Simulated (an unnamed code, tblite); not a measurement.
Forces on Cu(C2H4)(CN) (C₃H₄CuN) at its r2SCAN-D4/def2-SVP geometry. Charge 0, multiplicity 1.

The xTB rows come from tblite.

GFN1-xTB (tblite), largest force 2.04 eV/Å:

```xyz
9
positions Å, forces eV/Å
Cu   -0.110   -0.297   -0.715    0.017    0.032    0.100
C     0.325   -0.202    1.282   -0.061    0.299   -0.039
C     0.003    1.050    0.819    0.081   -0.246    0.167
H    -0.425   -0.843    1.760    0.315    0.284   -0.034
H     1.369   -0.532    1.354   -0.373    0.165    0.122
H     0.779    1.759    0.507   -0.278   -0.192    0.255
H    -1.014    1.448    0.913    0.405   -0.074    0.101
C    -0.379   -0.978   -2.422   -0.296   -0.743   -1.879
N    -0.549   -1.404   -3.499    0.191    0.476    1.207
```

GFN2-xTB (tblite), largest force 2.10 eV/Å:

```
Cu -0.021 -0.085 -0.157
C -0.048 0.098 -0.138
C 0.020 -0.155 -0.030
H 0.361 0.328 -0.040
H -0.429 0.191 0.139
H -0.324 -0.225 0.295
H 0.471 -0.087 0.115
C -0.308 -0.754 -1.937
N 0.278 0.688 1.753
```

PBE-D4/def2-TZVP (unnamed code), largest force 0.18 eV/Å:

```
Cu -0.020 -0.052 -0.128
C 0.049 -0.097 0.141
C -0.020 0.171 0.044
H 0.085 0.065 -0.038
H -0.109 0.031 0.006
H -0.083 -0.062 0.042
H 0.108 -0.029 -0.001
C -0.011 -0.026 -0.067
N 0.001 -0.001 0.002
```

Wall time with 9 atoms in the input: PBE-D4/def2-TZVP single point in the unnamed code, 1.8 s on 4 threads, on Arm Neoverse V2. Time covers all that its run computed. The hosts were shared, so the times are rough. The unnamed code was a development build.
